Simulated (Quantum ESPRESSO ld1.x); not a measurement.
Task: Species: the francium ion Fr51+. Configuration: [Kr]. Method: non-relativistic Kohn-Sham, LDA (Slater exchange, VWN5 correlation), spin-unpolarised, spherical densities, point nucleus; relativity is left out, which matters for an element this heavy; computed with ld1.x of Quantum ESPRESSO 7.5. Some entries of the table are withheld. Estimate them.

| orbital | occ. | eigenvalue (eV) | <r^2> (bohr^2) |
|---|---|---|---|
| 1s | 2 | (1) | 0.0004043 |
| 2s | 2 | -17959.504 | 0.006219 |
| 2p | 6 | -17440.304 | 0.004572 |
| 3s | 2 | -6299.950 | (2) |
| 3p | 6 | -6057.888 | (3) |
| 3d | 10 | (4) | 0.02517 |
| 4s | 2 | (5) | (6) |
| 4p | 6 | -2966.886 | 0.1333 |

Result: 
(1) 1s eigenvalue (eV): -92027.003
(2) 3s <r^2> (bohr^2): 0.03655
(3) 3p <r^2> (bohr^2): 0.03332
(4) 3d eigenvalue (eV): -5614.571
(5) 4s eigenvalue (eV): -3075.995
(6) 4s <r^2> (bohr^2): 0.1363

The run behind this took 1.4 s of wall time on one thread (processor not recorded).
